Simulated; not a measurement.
Species: the actinium ion Ac4+. Configuration: [Hg] 6p3 6d2 (not the ground configuration). All-electron calculation, Dirac Kohn-Sham, BLYP, spin-unpolarised, spherical densities, finite nucleus; open shells fill j = l - 1/2 first; Fermi nuclear charge, rms radius 5.6697 fm. Program: a radial shooting solver on a logarithmic mesh with Libxc functionals.

Normalised radial functions P(r) = r R(r) (large component), r in bohr:

| r | 6p3/2 |
|---|---|
| 0.001641 | 0.0027 |
| 0.002224 | 0.0047 |
| 0.00299 | 0.0080 |
| 0.004052 | 0.0135 |
| 0.005491 | 0.0225 |
| 0.007442 | 0.0365 |
| 0.01009 | 0.0572 |
| 0.01367 | 0.0855 |
| 0.01853 | 0.1194 |
| 0.02511 | 0.1504 |
| 0.03403 | 0.1602 |
| 0.04611 | 0.1221 |
| 0.0625 | 0.0171 |
| 0.08403 | -0.1267 |
| 0.1139 | -0.2214 |
| 0.1543 | -0.1355 |
| 0.2092 | 0.1285 |
| 0.2835 | 0.3144 |
| 0.3842 | 0.1308 |
| 0.5207 | -0.3036 |
| 0.7057 | -0.4606 |
| 0.9564 | -0.0380 |
| 1.296 | 0.6021 |
| 1.743 | 0.8741 |
| 2.362 | 0.6530 |
| 3.201 | 0.2747 |
| 4.338 | 0.0603 |
| 5.879 | 0.0057 |
| 7.968 | 0.0002 |

6p3/2: eigenvalue -52.807 eV, 4 radial nodes at r = 0.0649, 0.183, 0.423, 0.974 bohr, <r> = 1.90 bohr, 90 % of the charge inside 2.70 bohr.

Time and hardware: the calculation behind this took 0.25 s of wall time on one thread of Arm Neoverse N1. The host was shared with other jobs.
